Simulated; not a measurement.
Values are calculated unless marked as measured or tabulated.
The niobium ion Nb4+, configuration [Kr] 4d1.

Level of theory: scalar-relativistic Kohn-Sham, r2SCAN, spin-polarised, spherical densities, finite nucleus; open shells are filled with parallel spins first (spin-orbit coupling, left out, can overturn this in heavy ions); meta-GGA in the generalised Kohn-Sham scheme; Fermi nuclear charge, rms radius 4.324 fm (a radial shooting solver on a logarithmic mesh with Libxc functionals).

Energy parts (hartree):
part                       energy
total                 -3817.14785
kinetic                3930.53545
electron-nucleus      -9132.54030
Hartree                1502.64300
exchange-correlation   -117.78600

Orbitals (lengths in bohr, moments of r in powers of bohr; <r^-3> diverges for s and p1/2; r(max) is where P^2 peaks):
orbital  occ.  eigenvalue (hartree)     <r^2>   r(max)  <r^-3>
1s down     1             -694.4741  0.001758  0.02349       -
1s up       1             -694.4736  0.001758  0.02349       -
2s up       1             -99.07779   0.02941   0.1331       -
2s down     1             -99.07051   0.02941   0.1331       -
2p up       3             -88.56187   0.02319   0.1065    2347
2p down     3             -88.55672   0.02319   0.1065    2347
3s up       1             -18.16056    0.2239   0.3948       -
3s down     1             -18.15803    0.2239   0.3949       -
3p up       3             -14.68853    0.2305   0.3889   385.3
3p down     3             -14.68524    0.2305   0.3889   385.2
3d up       5              -9.03435    0.2256   0.3353   50.49
3d down     5              -9.02817    0.2255   0.3354   50.47
4s up       1              -3.87899     1.469    1.027       -
4s down     1              -3.84293     1.461    1.024       -
4p up       3              -2.94671     1.786    1.110   55.47
4p down     3              -2.90518     1.771    1.107   56.23
4d up       1              -1.59926     2.950    1.349   4.851
4d down     0              -1.54091     2.881    1.338   5.032
5s up       0              -1.25123     7.677    2.461       -
5s down     0              -1.17496     7.943    2.457       -
5p up       0              -1.00551     10.05    2.809   10.97

The highest occupied level is 4d up at -43.518 eV. Summed over all electrons, <r^2> = 20.84 bohr^2, which gives a Langevin (diamagnetic) susceptibility term of -16.5 x 10^-6 cm^3/mol. The spin density at the nucleus is -1.239 e/bohr^3 (1s 0.013, 2s -0.368, 3s 0.287, 4s -1.171).

Timing: the calculation behind this took 0.27 s of wall time on one thread of Intel Xeon Platinum 8259CL. The host was shared with other jobs.
